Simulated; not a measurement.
Q: Coherent X-ray form factor from a spherical all-electron density. Method: non-relativistic Kohn-Sham, PBE, spin-polarised, spherical densities, point nucleus; computed with a radial shooting solver on a logarithmic mesh with Libxc functionals.

sin(theta)/lambda (1/angstrom),f0 (electrons)
0.05,53.949
0.1,53.797
0.15,53.544
0.2,53.194
0.25,52.747
0.3,52.209
0.4,50.875
0.5,49.230
0.6,47.324
0.8,42.943
1,38.177
1.25,32.299
1.5,27.061
2,19.497

The species is in the configuration that NIST lists as its ground one. Which atom or ion scatters so?

A: The lawrencium ion Lr49+, [Kr] 4d10 4f8. Extrapolating in s^2 from the first two rows gives f0(0) = 54.0, near the electron count 54; among species with that count, the fall with angle is slower the higher Z, and the table is that of Z = 103; from so few rows the species is fixed only to a neighbour or two.

Cost: the run behind this needed 0.15 s on one thread (processor not recorded).
